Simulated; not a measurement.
Trial structure: HfI4, multiplicity 3.

```xyz
5

Hf     0.0047     0.0146     0.0299
I      2.1735    -0.6081    -1.6200
I      0.8674     0.3927     2.6215
I     -1.2292     2.2964    -0.9678
I     -1.8164    -2.0956    -0.0636
```
Charge 0, spin multiplicity 3.

Question: Where does a relaxation with PBE0/def2-TZVP with def2 ECPs, unrestricted take it?

Answer: After 10 energy evaluations the energy has fallen by 20.2 kcal/mol and it rearranges, and the centre is four-coordinate with largest angles of 117° and 117°, with a short I···I contact of 3.17 Å. Against the intended bonding: Newly counted as bonds: I2–I5 (4.53 → 3.17 Å). The end point (C2v): minimum.

Final distances Hf1–I2 2.856 Å, Hf1–I3 2.689 Å, Hf1–I4 2.689 Å, Hf1–I5 2.856 Å; angles at Hf1 67, 115, 117, 117, 117, 117°.

At this level the state lies 64.5 kcal/mol above the end found at multiplicity 1. At the end point <S²> = 2.01. Spin–orbit coupling is left out, which matters for heavy atoms. Bonds are judged by distance (1.2 times the sum of covalent radii, 1.32 for bridging hydrogen, 1.5 where pieces are held stiffly; atoms across a flat four-ring of two O, N, S or halogen bridges, and doubly bridged s-block atoms, are not joined).
